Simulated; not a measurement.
`[CH3][Ta]([CH3])(=[O])[F]` + H₂O → `[CH3][Ta]([CH3])(=[O])[OH]` + H–F at 700 K and 1 bar (formal hydrolysis of a Ta–F bond).

Program: an electronic-structure code. Geometries: PBE0-D4/def2-TZVP. ΔE: electronic, gas phase. CCSD(T)/CBS is the MP2 limit (def2-TZVPP, def2-QZVPP) plus CCSD(T) − MP2 in def2-TZVPP, frozen cores. This one scheme is used for every species. def2 core potentials past Kr. For Ta outer-core shells are correlated without core-valence functions, which leaves a few kJ/mol of doubt a bond. Each species was taken in one conformer, which may not be the lowest.

```json
{"species": "`[CH3][Ta]([CH3])(=[O])[F]`", "CCSD(T)/CBS energy (Eh)": "-311.70534", "H − E (kJ/mol)": "283.5", "S (J/(mol·K))": "520.7"}
{"species": "H₂O", "CCSD(T)/CBS energy (Eh)": "-76.37941", "H − E (kJ/mol)": "80.5", "S (J/(mol·K))": "218.4"}
{"species": "`[CH3][Ta]([CH3])(=[O])[OH]`", "CCSD(T)/CBS energy (Eh)": "-287.67124", "H − E (kJ/mol)": "318.8", "S (J/(mol·K))": "550.1"}
{"species": "H–F", "CCSD(T)/CBS energy (Eh)": "-100.39570", "H − E (kJ/mol)": "45.2", "S (J/(mol·K))": "198.5"}
```

H − E and S are ideal-gas, rigid-rotor, harmonic terms from PBE0-D4/def2-TZVP, for one conformer and one mirror image of each species. 1 Eh = 2625.50 kJ/mol, R = 8.31446 J/(mol·K).

Task: By hand: ΔE, ΔH, ΔS and ΔG.

Result: ΔE = (-287.67124) + (-100.39570) − (-311.70534) − (-76.37941) = 0.01781 Eh = 46.8 kJ/mol. Δ(H − E) = 318.8 + 45.2 − 283.5 − 80.5 = 0.0, so ΔH = 46.8 kJ/mol. ΔS = 550.1 + 198.5 − 520.7 − 218.4 = 9.5 J/(mol·K). ΔG = 46.8 − 700 × (9.5)/1000 = 40.1 kJ/mol.

Task: By hand: the equilibrium constant, and the temperature at which ΔG would vanish if ΔH and ΔS stayed fixed.

Result: log₁₀ K = −ΔG/(RT ln 10) = -3.0. ΔG = 0 at ΔH/ΔS = 4926 K, far beyond where these terms or the molecules hold.

The number of gas molecules stays the same, so ΔS is small and ΔH decides. A doubt of 5 kJ/mol in ΔE shifts log₁₀ K by 0.4 here. Other conformers and mirror images would add mixing entropy, several J/(mol·K) or more a flexible species. Modes under 60 cm⁻¹, often nearly free rotors, make the harmonic entropy too high. These are equilibria of isolated gas molecules and say nothing of rates. Largest T1 diagnostic: 0.020 (customary marks: 0.02 for closed shells, 0.045 for open ones).

Wall-clock times of runs on species here (2 to 12 atoms): PBE0-D4/def2-TZVPP single point (4 runs), 0.15 to 2.6 s each on 2 to 4 threads; CCSD(T)/def2-QZVPP single point (2 runs), 0.75 to 1.4 s each on 2 threads; PBE0-D4/def2-TZVP relaxation (4 runs), 0.76 to 19 s each on 2 to 4 threads; MP2/def2-QZVPP single point (2 runs), 8.5 to 18 s each on 4 threads; PBE0-D4/def2-TZVP vibrational analysis (4 runs), 0.8 s to 2.1 min each on 2 to 4 threads; CCSD(T)/def2-TZVPP single point (4 runs), 0.25 s to 5.1 min each on 2 to 4 threads. They ran on AMD EPYC 9R45 or Arm Neoverse V2 (where recorded). Some hosts were shared with other jobs. The program was a development build.
